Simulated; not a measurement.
Ionisation ladder of einsteinium, from Es88+ to Es98+. Each ion is in the ground configuration listed by NIST, and IE = E(next ion) - E(this ion), with E = 0 for the bare nucleus. Method: scalar-relativistic Kohn-Sham, PBE, spin-polarised, spherical densities, finite nucleus; open shells are filled with parallel spins first (spin-orbit coupling, left out, can overturn this in heavy ions); Fermi nuclear charge, rms radius 5.85 fm (estimated from 0.836 A^(1/3) + 0.57 fm); computed with a radial shooting solver on a logarithmic mesh with Libxc functionals.

| species | configuration | E (hartree) | IE, Delta-SCF (eV) | -e(HOMO) (eV) | HOMO | IE, NIST (eV) | kind | error (eV) |
|---|---|---|---|---|---|---|---|---|
| Es88+ | [Ne] 3s1 | -22043.9319 | 14717.3 | 14637.6 | 3s up | 14700 | theory | +17.3 |
| Es89+ | [Ne] | -21503.0811 | 31091 | 30874 | 2p | 29700 | theory | +1391.4 |
| Es90+ | [He] 2s2 2p5 | -20360.4915 | 31564 | 31347 | 2p down | 30100 | theory | +1463.7 |
| Es91+ | [He] 2s2 2p4 | -19200.5467 | 32027 | 31815 | 2p down | 30700 | theory | +1327.3 |
| Es92+ | [He] 2s2 2p3 | -18023.5644 | 32650 | 32423 | 2p up | 31100 | theory | +1550.0 |
| Es93+ | [He] 2s2 2p2 | -16823.6975 | 33133 | 32907 | 2p up | 37400 | theory | -4266.7 |
| Es94+ | [He] 2s2 2p1 | -15606.0724 | 33608 | 33386 | 2p up | 38100 | theory | -4492.4 |
| Es95+ | [He] 2s2 | -14371.0167 | 39072 | 38882 | 2s | 38900 | theory | +172.2 |
| Es96+ | [He] 2s1 | -12935.1382 | 39582 | 39385 | 2s up | 39451 | theory | +130.7 |
| Es97+ | [He] | -11480.5231 | 155115 | 154327 | 1s | 154344 | theory | +771.3 |
| Es98+ | 1s1 | -5780.1425 | 157286 | 156490 | 1s up | 156927 | theory | +358.7 |

Reference values: NIST Atomic Spectra Database (exp. = measured, semi-emp. = semi-empirical, theory = theoretical value adopted there). Errors are taken from the NIST values before rounding. The ionisation energy per charge of the ion left behind rises most, in proportion, at Es97+ ([He]), from 408.06 to 1582.8 eV. Open shells are spherical and high-spin; term and fine-structure splittings are not resolved. Spin-orbit splitting is averaged out at the scalar-relativistic level.

Time and hardware: 11 timed runs behind this took 0.03 to 0.11 s of wall time each (median 0.08 s), on one thread (processor not recorded).
